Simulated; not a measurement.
CH$_{4}$BBrOSi (`B[SiH](Br)C=O`). Total charge 0; spin multiplicity 1.

```tsv
atom	x (Å)	y (Å)	z (Å)
B1	0.4223	-1.6180	-0.3790
Si2	-0.6000	0.0995	-0.2771
Br3	-0.8971	1.1165	-2.2393
C4	0.3329	1.3574	0.8675
O5	0.5626	1.0814	2.0131
H6	0.7126	-2.1300	-1.4156
H7	0.7554	-2.1344	0.6449
H8	-1.9349	-0.1119	0.3436
H9	0.6462	2.3395	0.4419
```

Q: What are the harmonic wavenumbers in cm⁻¹ at PBE0-D4/def2-TZVP (finite differences of forces, unscaled)? (Best estimate.)

A: The calculation gave: 65, 86, 104, 148, 182, 302, 428, 578, 610, 635, 693, 761, 899, 916, 1151, 1359, 1783, 2212, 2603, 2702, 2851.

Q: Is this a minimum?

A: Yes, all 21 modes are real.

Q: Give the ideal-gas thermochemistry at 298.15 K and 1 bar (rigid rotor, harmonic oscillator; point group C1, symmetry number 1).

A: Zero-point energy 126.0 kJ/mol; H(298) − E = 149.2 kJ/mol; entropy 378.0 J/(mol·K), of which translation 171.4, rotation 118.9, vibration 87.7; G(298) − E = 36.5 kJ/mol. Modes under 100 cm⁻¹ are hindered rotations or soft bends, so the harmonic entropy is rough.

Q: And at 400, 500, 600, 800 and 1000 K?

A: 
| T (K) | H − E (kJ/mol) | S (J/mol/K) | G − E (kJ/mol) |
| --- | --- | --- | --- |
| 400 | 161.4 | 413.1 | -3.9 |
| 500 | 174.7 | 442.8 | -46.7 |
| 600 | 189.1 | 469.0 | -92.3 |
| 800 | 220.4 | 513.9 | -190.7 |
| 1000 | 254.1 | 551.4 | -297.4 |

Wall-clock times of runs on this molecule (9 atoms): PBE0-D4/def2-TZVP relaxation, 61 s; PBE0-D4/def2-TZVP vibrational analysis, 1.9 min. They ran on 4 threads of Intel Xeon Platinum 8488C. The hosts were shared, and the program was a development build.
